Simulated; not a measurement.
Values are calculated unless marked as measured or tabulated.
Th65+, 25 electrons, occupied as [Ar] 3d7.

Code: a radial shooting solver on a logarithmic mesh with Libxc functionals. Model: scalar-relativistic Kohn-Sham, PBE, spin-unpolarised, spherical densities, point nucleus.

Energy parts (hartree):
| part | energy |
|---|---|
| total | -22307.7968 |
| kinetic | 26623.4805 |
| electron-nucleus | -51632.3944 |
| Hartree | 2983.0977 |
| exchange-correlation | -281.9805 |

Orbitals (lengths in bohr, moments of r in powers of bohr; <r^-3> diverges for s and p1/2):
orbital,occ.,eigenvalue (hartree),<r^-3>,<1/r>
1s,2,-4211.622,-,118.3
2s,2,-912.9820,-,27.96
2p,6,-790.6672,43710,23.58
3s,2,-337.7346,-,10.68
3p,6,-302.9551,11430,9.449
3d,7,-274.7260,1314,8.793

The highest occupied level is 3d at -7475.7 eV. For comparison, the ionisation energy in NIST's Atomic Spectra Database is 7480 eV (theoretical). In exact Kohn-Sham theory the highest level is minus the ionisation energy, but local and semilocal functionals leave it too shallow, through self-interaction and a potential that decays too fast; potentials with the right tail come closer. The density falls to 0.001 e/bohr^3 at r = 0.51 bohr. Summed over all electrons, <r^2> = 0.3847 bohr^2, which gives a Langevin (diamagnetic) susceptibility term of -0.305 x 10^-6 cm^3/mol.

Beside tabulated values, note that spin-unpolarised runs miss the spin-polarisation part of the exchange energy of open shells, and scalar-relativistic runs lack spin-orbit coupling.

Cost: the calculation behind this took 0.08 s (wall time) on one thread (processor not recorded).
